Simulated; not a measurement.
A nucleus of charge 88.1 with 88 electrons, configuration [Rn] 7s2.

Method: Dirac Kohn-Sham, LDA (Slater exchange, Perdew-Wang correlation), spin-unpolarised, spherical densities, finite nucleus; Fermi nuclear charge, rms radius 5.7211 fm; computed with a radial shooting solver on a logarithmic mesh with Libxc functionals.

Energy parts (hartree):
part                       energy
total                 -25098.6581
kinetic                30037.5164
electron-nucleus      -64178.1222
Hartree                 9471.3562
exchange-correlation    -429.4085

Orbitals (lengths in bohr, moments of r in powers of bohr; r(max) is where P^2 peaks):
orbital,occ.,eigenvalue (hartree),r(max),<1/r>,<r^2>,<r^4>,small-component weight
1s1/2,2,-3825.806,0.008775,113.5,0.0002959,2.468e-07,1.15e-01
2s1/2,2,-702.8345,0.05185,28.45,0.004389,0.00003422,2.69e-02
2p1/2,2,-677.4802,0.03736,28.44,0.003047,0.00001977,2.70e-02
2p3/2,4,-563.9687,0.04581,21.67,0.004217,0.00003493,2.32e-02
3s1/2,2,-174.4056,0.1461,10.40,0.02839,0.001222,9.16e-03
3p1/2,2,-162.7442,0.1355,10.31,0.02559,0.001043,9.13e-03
3p3/2,4,-136.9035,0.1524,8.532,0.03178,0.001581,8.01e-03
3d3/2,4,-117.8637,0.1175,8.437,0.02398,0.001013,7.91e-03
3d5/2,6,-112.5024,0.1221,8.062,0.02565,0.001144,7.62e-03
4s1/2,2,-42.81285,0.3261,4.447,0.1333,0.02553,3.26e-03
4p1/2,2,-37.60977,0.3223,4.342,0.1336,0.02627,3.17e-03
4p3/2,4,-31.01761,0.3558,3.723,0.1626,0.03871,2.73e-03
4d3/2,4,-22.56977,0.3445,3.540,0.1643,0.04195,2.53e-03
4d5/2,6,-21.34492,0.3543,3.407,0.1738,0.04683,2.42e-03
4f5/2,6,-10.27314,0.3049,3.119,0.1741,0.05562,2.08e-03
4f7/2,8,-9.96817,0.3093,3.069,0.1791,0.05877,2.03e-03
5s1/2,2,-8.95774,0.6880,1.936,0.5969,0.5033,9.94e-04
5p1/2,2,-7.01114,0.7117,1.823,0.6586,0.6254,9.04e-04
5p3/2,4,-5.55143,0.7850,1.595,0.8069,0.9406,7.60e-04
5d3/2,4,-2.71670,0.8657,1.358,1.085,1.821,5.73e-04
5d5/2,6,-2.50943,0.8912,1.309,1.156,2.071,5.41e-04
6s1/2,2,-1.32640,1.512,0.7906,3.112,14.08,2.21e-04
6p1/2,2,-0.80706,1.676,0.6867,4.077,25.20,1.69e-04
6p3/2,4,-0.59346,1.886,0.5943,5.286,42.97,1.31e-04
7s1/2,2,-0.14513,3.969,0.2730,23.70,854.8,2.81e-05

The highest occupied level is 7s1/2 at -3.949 eV. The electron density at the nucleus is 4.453e+06 e/bohr^3. The density falls to 0.001 e/bohr^3 at r = 5.46 bohr.

Cost: the run behind this took 0.23 s of wall time on one thread (processor not recorded).
